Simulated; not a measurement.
`C=[C](Cl)[AlH][F]` and `C=C(Cl)[SeH]` differ in one atom or group.

PBE0-D4/def2-TZVP geometries, multiplicity 1. Each molecule was computed in one conformer, which needn't be the lowest.

Scalar relativity is left out up to krypton.

```json
{"property": "LUMO energy (B3LYP/def2-TZVPP) / eV", "`C=[C](Cl)[AlH][F]`": "-1.89"}
{"property": "LUMO energy (ωB97M-V/def2-TZVPP) / eV", "`C=[C](Cl)[AlH][F]`": "0.12"}
{"property": "HOMO energy (PBE0/def2-TZVPP) / eV", "`C=[C](Cl)[AlH][F]`": "-7.80"}
{"property": "ideal-gas entropy at 298 K and 1 bar (rigid rotor, harmonic PBE0-D4/def2-TZVP) / J/(mol·K)", "`C=[C](Cl)[AlH][F]`": "345"}
{"property": "HOMO energy (B3LYP/def2-TZVPP) / eV", "`C=[C](Cl)[AlH][F]`": "-7.55"}
{"property": "size of the dipole moment (PBE/def2-TZVPP) / D", "`C=[C](Cl)[AlH][F]`": "2.28"}
```

Question: What does the change do to each property? (An estimate is asked.)

Answer: The calculation gave: 
| property | `C=C(Cl)[SeH]` | shift |
| --- | --- | --- |
| LUMO energy (B3LYP/def2-TZVPP) / eV | -0.91 | 0.98 |
| LUMO energy (ωB97M-V/def2-TZVPP) / eV | 1.39 | 1.27 |
| HOMO energy (PBE0/def2-TZVPP) / eV | -6.83 | 0.97 |
| ideal-gas entropy at 298 K and 1 bar (rigid rotor, harmonic PBE0-D4/def2-TZVP) / J/(mol·K) | 317 | -28 |
| HOMO energy (B3LYP/def2-TZVPP) / eV | -6.61 | 0.94 |
| size of the dipole moment (PBE/def2-TZVPP) / D | 0.65 | -1.63 |

The zero-point energy changes by -3.4 kJ/mol with -3 modes. Dipoles are sizes alone; their direction can turn.

B3LYP here is the variant with VWN-RPA as its local correlation; programs differ in this.

Spin–orbit coupling is left out; it splits and shifts lone-pair levels of the heavy atoms by tenths of an eV.

Positive LUMOs are unbound, so they and the gaps depend on the basis.

Wall-clock times of runs on species here (7 to 8 atoms): PBE0-D4/def2-TZVPP single point (2 runs), 4.2 to 4.6 s each; B97M-V/def2-TZVPP single point (2 runs), 13 to 15 s each; wB97M-V/def2-TZVPP single point (2 runs), 16 to 18 s each; PBE0-D4/def2-TZVP relaxation (2 runs), 38 to 44 s each; PBE0-D4/def2-TZVP vibrational analysis (2 runs), 2.5 to 3.4 min each. They ran on 2 threads of Arm Neoverse V1. The hosts were shared, so the times are rough. The program was a development build.
